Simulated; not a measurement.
Fm75+, 25 electrons, occupied as [Ar] 3d7 (the NIST ground configuration). Calculated with a radial shooting solver on a logarithmic mesh with Libxc functionals: scalar-relativistic Kohn-Sham, r2SCAN, spin-polarised, spherical densities, finite nucleus; open shells are filled with parallel spins first (spin-orbit coupling, left out, can overturn this in heavy ions); meta-GGA in the generalised Kohn-Sham scheme; Fermi nuclear charge, rms radius 5.89 fm (estimated from 0.836 A^(1/3) + 0.57 fm).

Unscreened Slater integrals over Kohn-Sham orbitals (hartree). They are taken over the spin-up orbitals.

| integral | value |
|---|---|
| F0(3d,3d) | 7.6390 |
| F2(3d,3d) | 3.9411 |
| F4(3d,3d) | 2.5478 |
| F0(3d,3p) | 7.1487 |
| F2(3d,3p) | 3.4328 |
| G1(3d,3p) | 3.6946 |
| G3(3d,3p) | 2.4669 |
| F0(3d,3s) | 7.2947 |
| G2(3d,3s) | 3.1020 |
| F0(3p,3p) | 6.8773 |
| F2(3p,3p) | 3.4149 |
| F0(3p,3s) | 6.9834 |
| G1(3p,3s) | 4.5480 |
| F0(3s,3s) | 7.1112 |

Derived for the open shells (J is the average intra-shell exchange parameter used in DFT+U). 3d: Racah B = F2/49 - 5 F4/441 = 0.05154 hartree, C = 35 F4/441 = 0.2022 hartree, C/B = 3.92, F4/F2 = 0.646, J = (F2 + F4)/14 = 0.4635 hartree.

Time and hardware: the calculation behind this needed 0.13 s of wall time on one thread (processor not recorded).
